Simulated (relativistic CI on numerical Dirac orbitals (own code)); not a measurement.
# Judd-Ofelt analysis for Cf4+

Method of calculation: Dirac-Coulomb-Breit CI, separate exchange-only KLI orbitals for each configuration, model QED, valence Slater integrals scaled by 0.8 (own radial code, finite nucleus).

Configuration 5f8 alone, in intermediate coupling. Take Ω₂ = 6.18, Ω₄ = 5.35, Ω₆ = 4.87 (10⁻²⁰ cm²) and refractive index n = 1.69 as given. A_ED = 64π⁴e²ν³ n(n² + 2)²/[27h(2J + 1)] Σ Ω_λ |U^λ|², in Gaussian units with ν in cm⁻¹, and A_MD is n³ times the free-ion magnetic-dipole rate; a dash marks a rate that is forbidden or under 2 % of the level's free-ion decay.

Emitting level 3H_6 at 15949 cm⁻¹ (radiative decay alone: multiphonon quenching in a host is left out, and the level can lie too high or too low):

| To | ν (cm⁻¹) | U² squared | U⁴ squared | U⁶ squared | Free-ion A(M1) (s⁻¹) |
| --- | --- | --- | --- | --- | --- |
| 7F_6 | 15949 | 0.0004 | 0.0818 | 0.1274 | 48.1 |
| 7F_4 | 11398 | 0.0569 | 0.0888 | 0.0344 | - |
| 7F_5 | 9937 | 0.0473 | 0.0254 | 0.0053 | 1.37 |
| 7F_3 | 7072 | 0.0000 | 0.0259 | 0.0007 | - |
| 7F_2 | 6876 | 0.0000 | 0.0237 | 0.0145 | - |
| 7F_1 | 4656 | 0.0000 | 0.0000 | 0.0202 | - |
| 7F_0 | 4482 | 0.0000 | 0.0000 | 0.0068 | - |

Problem. Give the rates, branching ratios and the radiative lifetime.

Solution. The rates are:

```json
{"To": "7F_6", "λ (nm)": "627", "A_ED (s⁻¹)": "1060", "A_MD (s⁻¹)": "232", "β (%)": "71.7"}
{"To": "7F_4", "λ (nm)": "877", "A_ED (s⁻¹)": "363", "A_MD (s⁻¹)": "0", "β (%)": "20.1"}
{"To": "7F_5", "λ (nm)": "1006", "A_ED (s⁻¹)": "110", "A_MD (s⁻¹)": "6.62", "β (%)": "6.5"}
{"To": "7F_3", "λ (nm)": "1414", "A_ED (s⁻¹)": "12.4", "A_MD (s⁻¹)": "0", "β (%)": "0.7"}
{"To": "7F_2", "λ (nm)": "1454", "A_ED (s⁻¹)": "15.8", "A_MD (s⁻¹)": "0", "β (%)": "0.9"}
{"To": "7F_1", "λ (nm)": "2148", "A_ED (s⁻¹)": "2.45", "A_MD (s⁻¹)": "0", "β (%)": "0.1"}
{"To": "7F_0", "λ (nm)": "2231", "A_ED (s⁻¹)": "0.737", "A_MD (s⁻¹)": "0", "β (%)": "0.0"}
```

τ_rad = 5.55e-04 s. Computed level positions enter as ν³, so measured ones would change the rates. For the strongest line (627 nm) and an assumed effective width Δλ = 12 nm (300 cm⁻¹), the Füchtbauer-Ladenburg formula σ = λ⁴A/(8πcn²Δλ) gives a peak emission cross-section of 0.79 × 10⁻²⁰ cm².

Timing: the run behind this took 0.61 s of wall time on one thread (processor not recorded).
